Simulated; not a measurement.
Consider the ligand exchange at the Si–C bond: `B[Si](C)(C)F` + NH₃ → `B[Si](C)(N)F` + CH₄.

Program: an electronic-structure code. Geometries: PBE0-D4/def2-TZVP. ΔE: electronic, gas phase. CCSD(T)/CBS adds triple-zeta CCSD(T) − MP2 to the extrapolated MP2 energy (def2 sets, frozen cores). This one scheme is used for every species. Functionals use def2-TZVPP. B3LYP here is the variant with VWN-RPA as its local correlation; programs differ in this. Each species was taken in one conformer, which may not be the lowest.

Question: Is it downhill or uphill in electronic energy at CCSD(T)/CBS, and by how much? (Estimate.)

Answer: the program gave: Downhill: ΔE = -0.73 eV.

Question: What do these levels give: PBE0-D4, B3LYP-D4, ωB97X-V, ωB97M-V, PBE, r2SCAN? (Estimate.)

Answer: the program gave: PBE0-D4 -0.70, B3LYP-D4 -0.77, ωB97X-V -0.74, ωB97M-V -0.75, PBE -0.70, r2SCAN -0.75 eV.

Largest T1 diagnostic among the species: 0.011.

In def2-TZVPP, CCSD(T) changes the Hartree–Fock value by +0.09 eV (the triples alone add +0.01 eV) and MP2 changes it by +0.07 eV.

Wall-clock times of runs on species here: CCSD(T)/def2-TZVPP single point (4 runs), 0.55 s to 3.2 min each. They ran on 2 to 4 threads of various AMD EPYC and Arm Neoverse processors (where recorded). Some shared hosts; development build.
